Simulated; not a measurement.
Reactions of `B[SiH](C)S`.

Computed with an electronic-structure code on PBE0-D4/def2-TZVP structures; ΔE is electronic, products minus reactants. CBS: MP2 limit from def2 TZ/QZ plus the TZ coupled-cluster correction, frozen cores. This one scheme is used for every species. DFT in def2-TZVPP. One conformer a species, not always the lowest.

```csv
reaction,ωB97M-V (eV),B97M-V (eV),CCSD(T)/CBS(def2) (eV)
`B[SiH](C)S` → BH₃ + `C[Si]S`,1.47,1.58,1.54
`B[SiH](C)S` + HCl → `B[SiH](C)Cl` + H₂S,-0.44,-0.44,-0.41
`B[SiH](C)S` → `BS` + `C[SiH]`,1.69,1.73,1.78
`B[SiH](C)S` + H₂O → `C[SiH](O)S` + BH₃,-1.34,-1.29,-1.26
```

Largest T1 diagnostic: 0.015, for `BS`.

Wall times of runs on species here: PBE0-D4/def2-TZVP vibrational analysis (10 runs), 0.8 s to 5.8 min each. They ran on 2 threads of various AMD EPYC and Arm Neoverse processors (where recorded). Some shared hosts; development build.
